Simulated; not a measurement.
`BC=C=C=S` + HI → `BI` + `C=C=C=S`  (ligand exchange at a B–C bond)

Program: an electronic-structure code. Geometries: PBE0-D4/def2-TZVP. ΔE: electronic, gas phase. CBS: MP2 limit from def2 TZ/QZ plus the TZ coupled-cluster correction, frozen cores. DFT in def2-TZVPP. Elements past krypton have def2 core potentials. For I outer-core shells are correlated without core-valence functions, which leaves a few kJ/mol of doubt a bond.

```csv
species,ωB97X-V energy (Eh)
`BC=C=C=S`,-539.00231
HI,-298.29356
`BI`,-323.74714
`C=C=C=S`,-513.56795
```

Work out ΔE.

ΔE = (-323.74714) + (-513.56795) − (-539.00231) − (-298.29356) = -0.01922 Eh = -0.52 eV. CCSD(T)/CBS gives -0.57 eV.

Largest T1 diagnostic among the species: 0.019.

At CCSD(T), def2-SVP lies +0.06 eV from the extrapolated value and def2-TZVPP +0.02 eV. Leaving LDA and LC-ωPBE aside and taking each functional with its dispersion term where it has one, the values, not all of them listed here, spread over 0.10 eV, from PBE-QIDH to CAM-B3LYP-D4. LDA lies +0.04 eV from PBE without D4.

Wall-clock times of runs on species here: PBE0-D4/def2-TZVP vibrational analysis (4 runs), 3.6 s to 1.9 min each. They ran on 2 to 4 threads of Arm Neoverse V1 or Arm Neoverse V2 (where recorded). Some shared hosts; development build.
